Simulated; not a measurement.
Reactions of CH$_{3}$BrClFSi (`FC([SiH3])(Cl)Br`).

Program: an electronic-structure code. Geometries: PBE0-D4/def2-TZVP. ΔE: electronic, gas phase. CCSD(T)/CBS is the MP2 limit (def2-TZVPP, def2-QZVPP) plus CCSD(T) − MP2 in def2-TZVPP, frozen cores. This one scheme is used for every species, atoms too. Open shells (•) are unrestricted, without spin–orbit coupling. Spin–orbit coupling would lower the free atoms: a little for C, Cl, F, Si; clearly for Br. Elements past krypton have def2 core potentials. Bonds to Br, Se, Sn, Te are less sure, by a few kJ/mol each and by 10 to 20 or more in all where they break to atoms, as the def2 sets lack core-valence functions. Scalar relativity is left out up to krypton. Each species was taken in one conformer, which may not be the lowest.

Order these by ΔE at CCSD(T)/CBS, lowest first. (Best estimate.)
A. `FC([SiH3])(Cl)Br` → Br• + C• + Cl• + F• + 3 H• + Si•
B. `FC([SiH3])(Cl)Br` + `N=C=C(F)[SeH]` → `N=C=C([SiH3])[SeH]` + `FC(F)(Cl)Br`
C. `FC([SiH3])(Cl)Br` + H–F → `FC(F)([SiH3])Cl` + HBr
D. `FC([SiH3])(Cl)Br` → `C[Si](F)(Cl)Br`
E. `FC([SiH3])(Cl)Br` + `C[O][SnH]([OH])[Cl]` → `C[O][SnH]([Cl])[O][SiH3]` + `FC(Cl)Br`
F. `FC([SiH3])(Cl)Br` + `ClC1=NCO1` → `[SiH3]C1=NCO1` + `FC(Cl)(Cl)Br`
G. `FC([SiH3])(Cl)Br` → `FC(Cl)Br` + `[SiH2]`
H. `FC([SiH3])(Cl)Br` + H₂Te → `[SiH3][TeH]` + `FC(Cl)Br`

D (-580.1 kJ/mol), E (-119.2 kJ/mol), B (-97.0 kJ/mol), H (-72.2 kJ/mol), C (+1.1 kJ/mol), F (+25.2 kJ/mol), G (+223.9 kJ/mol), A (+2406.7 kJ/mol).

Largest T1 diagnostic: 0.015, for `[SiH3]C1=NCO1`.

Wall-clock times of runs on species here (2 to 13 atoms): PBE0-D4/def2-TZVPP single point (17 runs), 0.15 to 8 s each on 2 to 4 threads, plus one NVIDIA H100 GPU for one of the runs; PBE0-D4/def2-TZVP vibrational analysis (11 runs), 0.9 s to 3.4 min each on 2 to 4 threads. They ran on various AMD EPYC, Arm Neoverse and Intel Xeon processors (where recorded). Some hosts and some GPUs were shared, and the program was a development build.
